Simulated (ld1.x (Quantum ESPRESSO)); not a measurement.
Building the PAW potential for sulfur (LDA (PZ), scalar-relativistic).

```
Element                 : sulfur (S)
Generator               : ld1.x (Quantum ESPRESSO) 7.5
Type                    : PAW
Functional              : LDA (PZ)
Relativity              : scalar-relativistic
Frozen core             : [Ne]
Valence charge          : 6
Reference configuration : 3s2 3p3 (charge +1)
Partial waves           : 3s (bound): rcut 1.00, rcutus 1.35 bohr; 3s channel at -1.15 Ry: rcut 1.00, rcutus 1.35 bohr; 3p (bound): rcut 1.10, rcutus 1.45 bohr; 3p channel at -0.8 Ry: rcut 1.10, rcutus 1.45 bohr
Local potential         : all-electron potential smoothed inside 1.05 bohr (lloc = -1)
Core correction         : Bessel-smoothed model core inside 1.20 bohr
Augmentation charge     : GAUSS, radius 0.80 bohr
```

Is a potential produced?

No. ld1.x (Quantum ESPRESSO) 7.5 stopped with "new_paw_hamiltonian: negative rho": the spherical valence density built from the smooth waves and the augmentation charge turned negative at some radius.

Run time: the run behind this lasted 0.1 s of wall time on one thread (processor not recorded).
